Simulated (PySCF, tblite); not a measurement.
Isomers of C6H12N2. Computed with GFN2-xTB (tblite): harmonic, unscaled wavenumbers at the GFN2-xTB geometry, gas phase. Errors from tens to a few hundred cm⁻¹ against measured bands are possible. One conformer each.

Electronic energies: PBE0/pcSseg-1 single points on the GFN2-xTB geometries (PySCF, gas phase).

```csv
SMILES,"electronic energy, lowest = 0 (kJ/mol)"
C=N/N=C(\C)C(C)C,11.7
CC/C=N/NC1CC1,39.5
C=CCNN(C)C=C,98.5
C=C/C(CCC)=N/N,0.0
C=CCNN=C(C)C,22.0
C=CCN(C=C)NC,101.1
C=CN1NCC[C@@H]1C,23.1
[H]/N=C/C1(N(C)C)CC1,15.6
```

Q: How do GFN2-xTB zero-point energies change the relative energies?

A: 
```
              SMILES  ZPE (kJ/mol)  of it from modes above 1550 cm⁻¹  electronic (kJ/mol)  with ZPE, lowest = 0 (kJ/mol)  lowest mode (cm⁻¹)  rings
      C=C/C(CCC)=N/N         451.6                             241.6                  0.0                            0.0                  53      0
    C=N/N=C(\C)C(C)C         448.6                             237.7                 11.7                            8.7                  45      0
[H]/N=C/C1(N(C)C)CC1         450.9                             227.6                 15.6                           14.9                  71      1
        C=CCNN=C(C)C         446.7                             238.5                 22.0                           17.1                  41      0
    C=CN1NCC[C@@H]1C         458.2                             229.5                 23.1                           29.6                  44      1
       CC/C=N/NC1CC1         452.8                             229.4                 39.5                           40.6                  47      1
        C=CCNN(C)C=C         446.4                             239.5                 98.5                           93.3                  39      0
        C=CCN(C=C)NC         447.2                             240.3                101.1                           96.6                  45      0
```

The zero-point energies span 11.8 kJ/mol, from `C=CCNN(C)C=C` to `C=CN1NCC[C@@H]1C`. The order is unchanged.

Q: And how do the electronic energies of GFN2-xTB itself compare?

A: `C=C/C(CCC)=N/N` 62.3; `C=N/N=C(\C)C(C)C` 0.5; `[H]/N=C/C1(N(C)C)CC1` 33.6; `C=CCNN=C(C)C` 57.8; `C=CN1NCC[C@@H]1C` 0.0; `CC/C=N/NC1CC1` 47.2; `C=CCNN(C)C=C` 124.9; `C=CCN(C=C)NC` 121.0 kJ/mol, lowest = 0. Against the energies above, taken from the same isomer `C=C/C(CCC)=N/N`, the largest difference is 85.4 kJ/mol.

Q: What do entropy and thermal enthalpy add at 298.15 K and 1 bar (rigid rotor, harmonic oscillator, one conformer each)?

A: 
```csv
SMILES,point group,symmetry number,S (J/(mol K)),H − H(0) (kJ/mol),ZPE + H − H(0) − TS (kJ/mol)
C=C/C(CCC)=N/N,C1,1,401.8,28.18,360.0
C=N/N=C(\C)C(C)C,C1,1,410.4,29.39,355.7
C=CCNN=C(C)C,C1,1,418.5,29.61,351.5
C=CN1NCC[C@@H]1C,C1,1,376.9,24.78,370.6
CC/C=N/NC1CC1,C1,1,397.6,27.00,361.2
C=CCNN(C)C=C,C1,1,415.4,29.17,351.8
C=CCN(C=C)NC,C1,1,413.3,28.97,353.0
```

Not tabulated: `[H]/N=C/C1(N(C)C)CC1` (point group not settled).

Wall time of the runs with 20 atoms in the input, where recorded: PBE0/pcSseg-1 NMR shielding in PySCF (8 runs), 29 to 92 s each. They ran on one thread of Arm Neoverse V1 or Arm Neoverse V2 (where recorded). Each time covers all that its run computed. Some hosts were shared, so the times are rough.
